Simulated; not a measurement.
Er2+, 66 electrons, occupied as [Xe] 4f12.

Method: scalar-relativistic Kohn-Sham, PBE, spin-polarised, spherical densities, finite nucleus; open shells are filled with parallel spins first (spin-orbit coupling, left out, can overturn this in heavy ions); Fermi nuclear charge, rms radius 5.2516 fm; computed with a radial shooting solver on a logarithmic mesh with Libxc functionals.

Energy parts (eV):
| part | energy |
|---|---|
| total | -356044.35 |
| kinetic | 385934.00 |
| electron-nucleus | -872807.74 |
| Hartree | 138376.39 |
| exchange-correlation | -7547.00 |

Orbitals (lengths in bohr, moments of r in powers of bohr; <r^-3> diverges for s and p1/2):
[
 {"orbital": "1s up", "occ.": "1", "eigenvalue (eV)": "-57376.39", "<r^-3>": "-"},
 {"orbital": "1s down", "occ.": "1", "eigenvalue (eV)": "-57376.39", "<r^-3>": "-"},
 {"orbital": "2s up", "occ.": "1", "eigenvalue (eV)": "-9651.260", "<r^-3>": "-"},
 {"orbital": "2s down", "occ.": "1", "eigenvalue (eV)": "-9651.240", "<r^-3>": "-"},
 {"orbital": "2p up", "occ.": "3", "eigenvalue (eV)": "-8538.874", "<r^-3>": "14320"},
 {"orbital": "2p down", "occ.": "3", "eigenvalue (eV)": "-8538.859", "<r^-3>": "14320"},
 {"orbital": "3s up", "occ.": "1", "eigenvalue (eV)": "-2173.847", "<r^-3>": "-"},
 {"orbital": "3s down", "occ.": "1", "eigenvalue (eV)": "-2173.000", "<r^-3>": "-"},
 {"orbital": "3p up", "occ.": "3", "eigenvalue (eV)": "-1835.351", "<r^-3>": "3085"},
 {"orbital": "3p down", "occ.": "3", "eigenvalue (eV)": "-1834.506", "<r^-3>": "3087"},
 {"orbital": "3d up", "occ.": "5", "eigenvalue (eV)": "-1411.310", "<r^-3>": "409.4"},
 {"orbital": "3d down", "occ.": "5", "eigenvalue (eV)": "-1410.666", "<r^-3>": "409.7"},
 {"orbital": "4s up", "occ.": "1", "eigenvalue (eV)": "-440.9671", "<r^-3>": "-"},
 {"orbital": "4s down", "occ.": "1", "eigenvalue (eV)": "-439.1779", "<r^-3>": "-"},
 {"orbital": "4p up", "occ.": "3", "eigenvalue (eV)": "-329.6321", "<r^-3>": "695.7"},
 {"orbital": "4p down", "occ.": "3", "eigenvalue (eV)": "-327.8700", "<r^-3>": "695.1"},
 {"orbital": "4d up", "occ.": "5", "eigenvalue (eV)": "-180.4300", "<r^-3>": "77.50"},
 {"orbital": "4d down", "occ.": "5", "eigenvalue (eV)": "-178.6966", "<r^-3>": "77.38"},
 {"orbital": "5s up", "occ.": "1", "eigenvalue (eV)": "-66.7080", "<r^-3>": "-"},
 {"orbital": "5s down", "occ.": "1", "eigenvalue (eV)": "-65.8610", "<r^-3>": "-"},
 {"orbital": "5p up", "occ.": "3", "eigenvalue (eV)": "-41.0602", "<r^-3>": "86.64"},
 {"orbital": "5p down", "occ.": "3", "eigenvalue (eV)": "-40.4585", "<r^-3>": "84.94"},
 {"orbital": "4f up", "occ.": "7", "eigenvalue (eV)": "-18.1432", "<r^-3>": "10.68"},
 {"orbital": "4f down", "occ.": "5", "eigenvalue (eV)": "-16.6322", "<r^-3>": "10.49"}
]

The highest occupied level is 4f down at -16.632 eV. For comparison, the ionisation energy in NIST's Atomic Spectra Database is 22.70 eV (semi-empirical). In exact Kohn-Sham theory the highest level is minus the ionisation energy, but local and semilocal functionals leave it too shallow, through self-interaction and a potential that decays too fast; potentials with the right tail come closer. Summed over all electrons, <r^2> = 37.17 bohr^2, which gives a Langevin (diamagnetic) susceptibility term of -29.4 x 10^-6 cm^3/mol. Spin moment in Bohr magnetons: 2. The spin density at the nucleus is 0.583 e/bohr^3 (1s 0.004, 2s -0.425, 3s -6.372, 4s 1.575, 5s 5.801). The density falls to 0.001 e/bohr^3 at r = 3.35 bohr.

Time and hardware: the calculation behind this took 0.23 s of wall time on one thread (processor not recorded).
